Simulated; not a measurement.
Reactions of CH5BN2 (`NC1BN1`).

Isolated molecules relaxed with PBE0-D4/def2-TZVP; ΔE leaves out vibrations. CCSD(T)/CBS adds triple-zeta CCSD(T) − MP2 to the extrapolated MP2 energy (def2 sets, frozen cores). Small cases extrapolate CCSD(T) itself. Functionals use def2-TZVPP. Open shells (•) are unrestricted, without spin–orbit coupling. Spin–orbit coupling would lower the free atoms: a little for B, C. One conformer a species, not always the lowest.

```csv
reaction,B2PLYP (kJ/mol),CCSD(T)/CBS(def2) (kJ/mol)
`NC1BN1` → B• + C• + 5 H• + 2 N•,3310,3312
`NC1BN1` + H–F → `FC1BN1` + NH₃,-6,3
`NC1BN1` → `N=CBN`,-143,-139
`NC1BN1` + H₂O → `OC1BN1` + NH₃,6,11
`NC1BN1` → `B1NCN1`,-147,-149
```

Largest T1 diagnostic: 0.014, for B•.

Extrapolated directly: `NC1BN1` → B• + C• + 5 H• + 2 N•.

Wall-clock times of runs on species here: PBE0-D4/def2-TZVP vibrational analysis (7 runs), 0.8 s to 1.7 min each. They ran on 2 threads of various AMD EPYC and Arm Neoverse processors (where recorded). Some shared hosts; development build.
